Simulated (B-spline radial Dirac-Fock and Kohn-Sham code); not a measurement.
## Run log: Ac²⁺

ΔSCF core binding energies without Breit or QED terms, calculated with an atomic code on a B-spline grid. Keys: rel is the Hamiltonian (dirac, or spin-free x2c and nr, where L3 and M5 stand for the whole 2p and 3d shells), method is hf or an exchange,correlation pair (spin-unpolarised, also for the hole states), nuc the nuclear model, radius_factor scales its radius, rmax is the box in bohr, h the logarithmic mesh step, order the B-spline order, points the quadrature points per cell, c_factor scales the speed of light, and damp, ndamp, maxit and tol steer the iteration. The run stops when the commutator error falls below 10·tol·max(1, Z/10), or the numerical noise floor, and the energy has settled to about 1e-8 Ha; the virial ratio is −V/T.

Input (task.json):

```json
{"items": [{"Z": 89, "q": 2, "cfg": [[1, 0, 2], [2, 0, 2], [2, 1, 6], [3, 0, 2], [3, 1, 6], [3, 2, 10], [4, 0, 2], [4, 1, 6], [4, 2, 10], [4, 3, 14], [5, 0, 2], [5, 1, 6], [5, 2, 10], [6, 0, 2], [6, 1, 6], [7, 0, 1]], "A": 227, "rrms": 5.6697, "do": "settings", "holes": ["K", "L3", "M5"],
  "settings": [{"rel": "dirac", "method": "hf", "nuc": "fermi", "radius_factor": 1.0, "rmax": 45.0, "h": 0.12, "order": 8, "points": 10, "c_factor": 1.0, "maxit": 60, "damp": 0.5, "ndamp": 3, "tol": 1e-08}]}]}
```

Command: `python xray2_run.py task.json out`

Ground-state iterations:

```
iter   energy (Ha)        error
   1   -25758.65517925  1.29e+00
   2   -25761.54181634  5.75e-02
   3   -25761.68202780  2.32e-02
   4   -25761.70306687  1.00e-02
   5   -25761.70733758  1.97e-03
   6   -25761.70758366  2.46e-04
   7   -25761.70759091  5.04e-05
   8   -25761.70759132  8.95e-06
   9   -25761.70759133  9.70e-07
  10   -25761.70759133  2.07e-07
```

The ground state converged in 10 iterations, with total energy -25761.70759 Ha, virial ratio 1.83176 and highest orbital energy -16.68 eV. ΔSCF binding energies: K (1s) 107429.5 eV, L3 (2p3/2) 15944.7 eV, M5 (3d5/2) 3248.4 eV.
